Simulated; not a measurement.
Calculated with an electronic-structure code (gas phase, PBE0-D4/def2-TZVP geometries, no zero-point term in ΔE). CCSD(T)/CBS adds triple-zeta CCSD(T) − MP2 to the extrapolated MP2 energy (def2 sets, frozen cores). This one scheme is used for every species. Functionals use def2-TZVPP. B3LYP here is the variant with VWN-RPA as its local correlation; programs differ in this. def2 core potentials past Kr. For Sn outer-core shells are correlated without core-valence functions, which leaves a few kJ/mol of doubt a bond. One conformer a species, not always the lowest.

`C[CH]([SiH3])[SnH3]` + H₂O → `O[CH]([SiH3])[SnH3]` + CH₄  (formal hydrolysis of a C–C bond)

`C[CH]([SiH3])[SnH3]`:

Cartesian coordinates in Å:
```
C -0.882 -1.358 -0.158
C 0.130 -0.248 -0.451
Si 1.626 -0.331 0.666
Sn -0.810 1.694 -0.345
H -0.429 -2.350 -0.266
H -1.743 -1.320 -0.832
H -1.266 -1.292 0.864
H 0.487 -0.326 -1.485
H 2.300 -1.657 0.561
H 1.213 -0.138 2.084
H 2.608 0.731 0.313
H 0.259 2.924 -0.859
H -1.302 1.998 1.264
H -2.189 1.672 -1.356
```

H₂O:

```xyz
3

O    -0.084    0.184    0.332
H    -0.391   -0.680    0.051
H     0.475    0.495   -0.383
```

`O[CH]([SiH3])[SnH3]`:

Z-matrix (Å, degrees):
```
C
Si 1 1.879
Sn 1 2.183 2 111.0
O 1 1.423 2 108.6 3 -122.6
H 1 1.100 2 108.0 3 116.2
H 2 1.486 1 110.3 3 61.2
H 2 1.489 1 107.1 3 -57.3
H 2 1.487 1 111.8 3 -177.1
H 3 1.714 1 105.1 2 -160.8
H 3 1.706 1 111.1 2 -42.8
H 3 1.709 1 111.9 2 80.3
H 4 0.961 1 109.3 2 -177.2
```

CH₄:

```xyz
5

C     0.000    0.000    0.000
H    -1.063   -0.172    0.165
H     0.240    1.037    0.232
H     0.244   -0.205   -1.042
H     0.579   -0.660    0.646
```

CCSD(T)/CBS gives +0.72 eV.

Problem. Another level gave +0.55 eV. Which?
A. B3LYP/def2-TZVPP
B. B3LYP-D4/def2-TZVPP
C. CCSD(T)/def2-TZVPP
D. ωB97X-V/def2-TZVPP

Solution. B. B3LYP-D4 0.55, ωB97X-V 0.60, CCSD(T)/def2-TZVPP 0.69, B3LYP 0.49 eV.

Largest T1 diagnostic among the species: 0.013.

The D4 term adds +0.07 eV with B3LYP and +0.04 eV with PBE0; it sums over pairs of atoms, weighted by their polarisabilities, and B3LYP, whose exchange is more repulsive, gets the larger term. In def2-TZVPP, CCSD(T) changes the Hartree–Fock value by +0.12 eV (the triples alone add +0.00 eV) and MP2 changes it by +0.21 eV.

CCSD(T)/CBS has its own doubt, a few kJ/mol and more with outer-core shells, so smaller differences from it don't rank the levels.

Wall times of runs on species here (3 to 14 atoms): PBE0-D4/def2-TZVP vibrational analysis (2 runs), 0.8 to 1.7 s each on 2 threads; wB97X-V/def2-TZVPP single point (4 runs), 0.5 to 9.5 s each on 2 to 4 threads, plus one NVIDIA H100 GPU for one of the runs; B3LYP-D4/def2-TZVPP single point (4 runs), 0.25 to 6.5 s each on 2 to 4 threads, plus one NVIDIA H100 GPU for one of the runs; PBE0-D4/def2-TZVP relaxation (4 runs), 0.8 to 51 s each on 2 to 4 threads, plus one NVIDIA H100 GPU for one of the runs. They ran on AMD EPYC 7R13 or Arm Neoverse V1 (where recorded). Some hosts and some GPUs were shared with other jobs. The program was a development build.
